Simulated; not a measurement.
Values are calculated unless marked as measured or tabulated.
Species: Fr29+. Configuration: [Kr] 4d10 4f12 (the NIST ground configuration).

Code: a radial shooting solver on a logarithmic mesh with Libxc functionals. Model: scalar-relativistic Kohn-Sham, LDA (Slater exchange, VWN5 correlation), spin-polarised, spherical densities, finite nucleus; open shells are filled with parallel spins first (spin-orbit coupling, left out, can overturn this in heavy ions); Fermi nuclear charge, rms radius 5.6951 fm.

Energy parts (eV):
| part | energy |
|---|---|
| total | -648874.55 |
| kinetic | 747480.27 |
| electron-nucleus | -1578906.91 |
| Hartree | 192937.78 |
| exchange-correlation | -10385.69 |

Orbitals (lengths in bohr, moments of r in powers of bohr; r(max) is where P^2 peaks; r(90%) holds 90 % of the orbital's charge):
orbital,occ.,eigenvalue (eV),r(90%),r(max)
1s down,1,-102115.0,0.0273,0.008963
1s up,1,-102115.0,0.0273,0.008963
2s up,1,-19393.60,0.0970,0.05256
2s down,1,-19393.46,0.0970,0.05256
2p up,3,-16544.14,0.0934,0.04426
2p down,3,-16544.02,0.0934,0.04426
3s up,1,-5421.628,0.235,0.1483
3s down,1,-5419.329,0.235,0.1483
3p up,3,-4617.399,0.244,0.1496
3p down,3,-4615.029,0.244,0.1496
3d up,5,-3858.462,0.229,0.1219
3d down,5,-3856.589,0.229,0.1219
4s up,1,-1921.130,0.493,0.3293
4s down,1,-1917.774,0.493,0.3293
4p up,3,-1652.124,0.529,0.3482
4p down,3,-1648.953,0.529,0.3483
4d up,5,-1362.416,0.556,0.3499
4d down,5,-1359.312,0.556,0.3500
4f up,7,-1051.736,0.563,0.3027
4f down,5,-1048.320,0.564,0.3029
5s up,0,-931.8795,0.917,0.6525
5s down,0,-930.2876,0.918,0.6530
5p up,0,-830.6435,0.986,0.7013
5p down,0,-829.2351,0.987,0.7020

The highest occupied level is 4f down at -1048.3 eV. The electron density at the nucleus is 4.432e+06 e/bohr^3 (large components only). The spin density at the nucleus is -23.71 e/bohr^3 (1s 0.01, 2s -6.20, 3s -38.01, 4s 20.50). Spin moment in Bohr magnetons: 2. Summed over all electrons, <r^2> = 5.236 bohr^2, which gives a Langevin (diamagnetic) susceptibility term of -4.15 x 10^-6 cm^3/mol. The density falls to 0.001 e/bohr^3 at r = 1.19 bohr.

The calculation behind this took 0.23 s of wall time on one thread (processor not recorded).
